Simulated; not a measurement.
Results of a calculation; reference values are marked as such.
Correlation energies from several functionals, in hartree. Species: No2+ [Rn] 5f14; Co26+ 1s1; Hg+ [Xe] 4f14 5d10 6s1; Ra [Rn] 7s2. Code: a radial shooting solver on a logarithmic mesh with Libxc functionals. Model: non-relativistic Kohn-Sham, PBE, spin-polarised, spherical densities, point nucleus. Every spin shell is full or empty, so the densities are truly spherical. Functionals are evaluated on that one density, not self-consistently.

| functional | No2+ | Co26+ | Hg+ | Ra |
|---|---|---|---|---|
| PW92 | -10.912 | -0.063997 | -8.2787 | -9.1827 |
| PZ | -10.926 | -0.064770 | -8.2848 | -9.1939 |
| Chachiyo | -10.803 | -0.063711 | -8.1880 | -9.0854 |
| PBE | -6.5833 | -0.0060532 | -4.8776 | -5.4274 |
| LYP | -5.6083 | 0 | -4.3125 | -4.7557 |
| P86 | -7.3593 | -0.036057 | -5.4754 | -6.1086 |
| AM05 | -10.341 | -0.055780 | -7.8032 | -8.6623 |
| OP (B88) | -5.5386 | 0 | -4.2309 | -4.6606 |
| SCAN | -6.6441 | 0 | -4.9089 | -5.4679 |
| r2SCAN | -6.6479 | 0 | -4.9228 | -5.4885 |
| B95 | -8.2393 | 0 | -6.0461 | -6.7584 |
| Tao-Mo | -6.4668 | 0 | -4.7689 | -5.3085 |

Timing: 4 timed runs behind this took 0.04 to 0.33 s of wall time each, on one thread (processor not recorded).
